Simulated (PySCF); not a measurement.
## How methods differ on the ionisation energy of Db⁷²⁺

Db⁷²⁺ [Ar] 3d10 4s2 4p3 (4S) → Db⁷³⁺ [Ar] 3d10 4s2 4p2 (3P), as a difference of total energies. Calculation: PySCF 2.14, in an uncontracted even-tempered set (17 s from 14 bohr⁻², ratio 2.5; 14 p from 18 bohr⁻², ratio 2.5; 7 d from 31 bohr⁻², ratio 2.5; 4 f from 81 bohr⁻², ratio 2.7; 4 g from 120 bohr⁻², ratio 2.7); scalar relativity by spin-free X2C-1e. Correlated levels: outer shells: [Ne] frozen; virtual orbitals above 40 to 60 times the deepest correlated orbital energy dropped. The calculations carry no spin-orbit coupling.

| method | ionisation energy (eV) |
| --- | --- |
| UHF | 5728.6 |
| LDA | 5729.5 |
| PBE | 5729.0 |
| PBE0 | 5729.2 |
| r2SCAN | 5730.4 |
| MN15 | 5734.7 |
| B2PLYP | 5729.8 |
| MP2 (outer shells) | 5729.9 |
| SCS-MP2 (outer shells) | 5729.5 |

Spin-orbit coupling is strong in these open shells (close to jj coupling). The scalar numbers leave it out and a first-order estimate fails, so it can dominate the gap to the real levels.

Breit and QED terms and the two-electron picture change are absent.

For comparison: 5530 ± 70 eV (theoretical estimate listed by NIST; NIST Atomic Spectra Database, ionization energies).
